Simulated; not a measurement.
Reactions of CH₇BOSi (`BCO[SiH3]`).

Gas-phase electronic energies from the program, PBE0-D4/def2-TZVP geometries. CBS: MP2 limit from def2 TZ/QZ plus the TZ coupled-cluster correction, frozen cores. This one scheme is used for every species. DFT in def2-TZVPP. def2 core potentials past Kr. For Ge, Sc, Sn outer-core shells are correlated without core-valence functions, which leaves a few kJ/mol of doubt a bond. Scalar relativity is left out up to krypton. Each species was taken in one conformer, which may not be the lowest. Close contacts that the SMILES don't draw, and that count in the energies: O···B 1.68 Å in `BCO`.

```csv
reaction,CCSD(T)/CBS(def2) (kJ/mol)
`BCO[SiH3]` + `[NH2][Sc]([OH])[OH]` → `[NH2][Sc]([OH])[O][SiH3]` + `BCO`,-29
`BCO[SiH3]` + NH₃ → `BN` + `CO[SiH3]`,-144
`BCO[SiH3]` + `C[CH2][AlH][AlH2]` → `C[CH2][AlH][AlH][SiH3]` + `BCO`,?
`BCO[SiH3]` + `B[NH][AlH2]` → `BC[N](B)[AlH2]` + silanol,-17
`BCO[SiH3]` + `C[SiH2][B]([AlH2])[SiH3]` → `BCO[SiH2][AlH2]` + `C[SiH2]B[SiH3]`,?
`BCO[SiH3]` + H–F → `FCO[SiH3]` + BH₃,?
`BCO[SiH3]` + `[OH][SnH]([F])[F]` → `[F][SnH]([F])[O][SiH3]` + `BCO`,-16
`BCO[SiH3]` + `CCBO` → `CCBO[SiH3]` + `BCO`,0
`BCO[SiH3]` + `[SH][GeH3]` → `[SiH3][S][GeH3]` + `BCO`,21
`BCO[SiH3]` + `C=[C]([AlH2])S` → `B[C](=C)[AlH2]` + `[SiH3]OCS`,-2
```

(1) Fill in the missing values. (An estimate is asked.)

Largest T1 diagnostic: 0.016, for `[NH2][Sc]([OH])[OH]`.

Answers

(1) The program gave: `BCO[SiH3]` + `C[CH2][AlH][AlH2]` → `C[CH2][AlH][AlH][SiH3]` + `BCO`: +72.4 kJ/mol; `BCO[SiH3]` + `C[SiH2][B]([AlH2])[SiH3]` → `BCO[SiH2][AlH2]` + `C[SiH2]B[SiH3]`: +14.4 kJ/mol; `BCO[SiH3]` + H–F → `FCO[SiH3]` + BH₃: +57.4 kJ/mol.

Wall-clock times of runs on species here (2 to 15 atoms): PBE0-D4/def2-TZVPP single point (27 runs), 0.15 to 5.5 s each on 2 to 4 threads, plus one NVIDIA H100 GPU for one of the runs; CCSD(T)/def2-TZVPP single point (27 runs), 0.25 s to 19 min each on 2 to 4 threads, plus one NVIDIA H100 GPU for one of the runs. They ran on various AMD EPYC, Arm Neoverse and Intel Xeon processors (where recorded). Some hosts and some GPUs were shared, so the times are rough. The program was a development build.
